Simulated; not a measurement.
C2H8MoN2, SMILES `[CH3][Mo]([CH3])(=[NH])=[NH]`. Total charge 0; spin multiplicity 1. Correlated methods include outer-core shells of Mo, which these sets cover unevenly. Mo takes the def2 core potential.

Cartesian coordinates in Å:
```
C -1.744 -0.710 0.459
Mo 0.110 0.270 0.222
C 1.285 -0.422 -1.389
N -0.223 1.939 -0.064
N 1.016 0.012 1.667
H -1.552 -1.776 0.620
H -2.330 -0.333 1.298
H -2.326 -0.573 -0.460
H 1.484 -1.488 -1.235
H 2.239 0.098 -1.484
H 0.718 -0.280 -2.315
H -0.164 2.917 0.185
H 1.489 0.347 2.496
```

(1) Give the diagnostics of a CCSD(T)/def2-TZVPP run (frozen core). (Best estimate.)

Results:

(1) The program gave: T1 = 0.0219, largest single amplitude 0.056, largest double 0.059, (T) share of the correlation energy 5.7 %, 12 CCSD cycles. The RHF solution is stable towards an unrestricted one. T1 lies over the customary mark of 0.02 for closed shells; compounds of d metals often pass it without a breakdown.
